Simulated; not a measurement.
Two isomers of C3H8BCl: A = `BC(C)(C)Cl`, B = `CBCCCl`.

Calculated with an electronic-structure code (gas phase, PBE0-D4/def2-TZVP geometries, no zero-point term in ΔE). CCSD(T)/CBS is the MP2 limit (def2-TZVPP, def2-QZVPP) plus CCSD(T) − MP2 in def2-TZVPP, frozen cores. Functionals use def2-TZVPP. B3LYP here is the variant with VWN-RPA as its local correlation; programs differ in this. One conformer a species, not always the lowest. Close contacts that the SMILES don't draw, and that count in the energies: Cl···B 2.09 Å in `BC(C)(C)Cl`.

(1) Which isomer does CCSD(T)/CBS put lower? Give the gap. (Best estimate.)

(2) Give E(B) − E(A) in kJ/mol with PBE-D4, B2PLYP, CCSD/def2-TZVPP, B3LYP-D4, CCSD(T)/def2-TZVPP, HF/def2-TZVPP, PBE0-D4. (Best estimate.)

Largest T1 diagnostic: 0.011.

## Answers

(1) The calculation gave: B, by 22.9 kJ/mol.

(2) Computed: PBE-D4 -17.2, B2PLYP -27.0, CCSD/def2-TZVPP -27.8, B3LYP-D4 -26.6, CCSD(T)/def2-TZVPP -20.7, HF/def2-TZVPP -49.3, PBE0-D4 -22.8. None reverses the order clearly.

In def2-TZVPP, CCSD(T) changes the Hartree–Fock value by +28.7 kJ/mol (the triples alone add +7.1 kJ/mol) and MP2 changes it by +33.2 kJ/mol. From PBE to PBE0 (25 % exact exchange), in def2-TZVPP and without D4, E(B) − E(A) moves by −4.9 kJ/mol.

Wall-clock times of runs on species here (13 atoms): PBE-D4/def2-TZVPP single point (2 runs), 2.5 to 2.9 s each; CCSD(T)/def2-TZVPP single point (2 runs), 3 to 3.4 min each. They ran on 4 threads of Arm Neoverse V1 or Arm Neoverse V2. The hosts were shared, so the times are rough. The program was a development build.
